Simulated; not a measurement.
Reaction (formal exchange of groups at the Si–F bond): `C#C[SiH](F)OC` + CH₄ → `C#C[SiH](C)OC` + H–F

Program: an electronic-structure code. Geometries: PBE0-D4/def2-TZVP. ΔE: electronic, gas phase. CCSD(T)/CBS adds triple-zeta CCSD(T) − MP2 to the extrapolated MP2 energy (def2 sets, frozen cores). This one scheme is used for every species. Functionals use def2-TZVPP. One conformer a species, not always the lowest.

`C#C[SiH](F)OC`:

```xyz
11

C    -0.717   -1.438   -2.066
C    -0.887   -0.681   -1.143
Si   -1.155    0.419    0.284
F    -1.292    1.895   -0.300
O     0.081    0.318    1.321
C     1.456    0.366    0.997
H    -0.570   -2.104   -2.886
H    -2.382    0.097    1.025
H     1.681   -0.257    0.126
H     1.769    1.393    0.791
H     2.017   -0.009    1.853
```

CH₄:

```xyz
5

C     0.000    0.000    0.000
H     0.535   -0.490   -0.813
H     0.230   -0.500    0.940
H    -1.072   -0.053   -0.187
H     0.307    1.044    0.059
```

`C#C[SiH](C)OC`:

Cartesian coordinates in Å:
```
C 0.464 -1.383 2.370
C 0.476 -0.672 1.394
Si 0.489 0.402 -0.093
C 0.262 2.177 0.378
O -0.748 -0.015 -1.084
C -0.917 -1.314 -1.603
H 0.454 -2.009 3.233
H 1.792 0.164 -0.772
H 0.269 2.812 -0.510
H -0.689 2.316 0.896
H 1.067 2.501 1.042
H -1.800 -1.313 -2.244
H -1.065 -2.046 -0.802
H -0.052 -1.622 -2.203
```

H–F:

Cartesian coordinates in Å:
```
F -0.412 0.198 0.052
H 0.412 -0.198 -0.052
```

```tsv
species	RPA@PBE/def2-TZVPP energy (Eh)
`C#C[SiH](F)OC`	-581.57704
CH₄	-40.56347
`C#C[SiH](C)OC`	-521.62362
H–F	-100.45915
```

Q: Work out ΔE.

A: ΔE = (-521.62362) + (-100.45915) − (-581.57704) − (-40.56347) = 0.05774 Eh = +36.2 kcal/mol. CCSD(T)/CBS gives +36.0 kcal/mol.

Largest T1 diagnostic among the species: 0.012.

The D4 term adds −1.6 kcal/mol with B3LYP and −0.9 kcal/mol with PBE0; it sums over pairs of atoms, weighted by their polarisabilities, and B3LYP, whose exchange is more repulsive, gets the larger term. In def2-TZVPP, CCSD(T) changes the Hartree–Fock value by −5.6 kcal/mol (the triples alone add −0.7 kcal/mol) and MP2 changes it by −5.9 kcal/mol. From BLYP to BHLYP (50 % exact exchange), in def2-TZVPP and without D4, ΔE moves by +0.8 kcal/mol.

B3LYP here is the variant with VWN-RPA as its local correlation; programs differ in this.

Wall-clock times of runs on species here (2 to 14 atoms): PBE0-D4/def2-TZVPP single point (4 runs), 0.15 to 3.5 s each on 2 to 4 threads, plus one NVIDIA H100 GPU for one of the runs; CCSD(T)/def2-TZVPP single point (4 runs), 0.25 s to 4.5 min each on 2 to 4 threads, plus one NVIDIA H100 GPU for one of the runs; PBE0-D4/def2-TZVP relaxation (4 runs), 0.76 to 39 s each on 2 to 4 threads, plus one NVIDIA H100 GPU for one of the runs; PBE0-D4/def2-TZVP vibrational analysis (4 runs), 1.2 s to 3.2 min each on 2 to 4 threads, plus one NVIDIA H100 GPU for one of the runs. The processor was Arm Neoverse V1 (where recorded). Some hosts and some GPUs were shared, and the program was a development build.
